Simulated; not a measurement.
Task: The hassium ion Hs16+, 92 electrons, occupied as [Hg] 5f6 6p5.5 7s0.5 (fractional occupations, a model configuration). Calculated with a radial shooting solver on a logarithmic mesh with Libxc functionals: Dirac Kohn-Sham, LDA (Slater exchange, Perdew-Wang correlation), spin-unpolarised, spherical densities, point nucleus; open shells fill j = l - 1/2 first. Some entries of the table are withheld. Estimate them.

orbital,occ.,eigenvalue (hartree),<r> (bohr)
1s1/2,2,-6420.925,(1)
2s1/2,2,-1292.293,0.04299
2p1/2,2,-1251.148,0.03384
2p3/2,4,-925.7048,0.04656
3s1/2,2,-352.0289,0.1135
3p1/2,2,-333.6980,0.1056
3p3/2,4,-255.6192,0.1283
3d3/2,4,-229.2060,0.1095
3d5/2,6,-215.3183,0.1158
4s1/2,2,-107.5606,0.2438
4p1/2,2,-99.02142,0.2401
4p3/2,4,-77.03240,0.2820
4d3/2,4,-64.35727,0.2738
4d5/2,6,-60.68298,0.2851
4f5/2,6,-44.03168,0.2646
4f7/2,8,-42.96346,0.2699
5s1/2,2,-36.11826,0.4821
5p1/2,2,-32.41723,(2)
5p3/2,4,-26.08382,(3)
5d3/2,4,-20.79703,0.6006
5d5/2,6,-19.84025,0.6229
6s1/2,2,-14.81184,(4)
5f5/2,6,-13.51635,0.6944
6p1/2,2,-13.35109,0.9626
5f7/2,0,-13.29760,0.7057
6p3/2,3.5,-11.52966,1.096
6d3/2,0,-9.50549,1.208
6d5/2,0,-9.23787,1.242
7s1/2,0.5,-8.00225,1.583
7p1/2,0,-7.35841,1.663
6f5/2,0,-6.95093,(5)
6f7/2,0,-6.88913,(6)
7p3/2,0,-6.62323,1.837

Result: 
(1) 1s1/2 <r> (bohr): 0.01045
(2) 5p1/2 <r> (bohr): 0.4918
(3) 5p3/2 <r> (bohr): 0.5703
(4) 6s1/2 <r> (bohr): 0.9200
(5) 6f5/2 <r> (bohr): 1.464
(6) 6f7/2 <r> (bohr): 1.479

Time and hardware: the run behind this took 0.3 s of wall time on one thread of Arm Neoverse N1. The host was shared, so the time is rough.
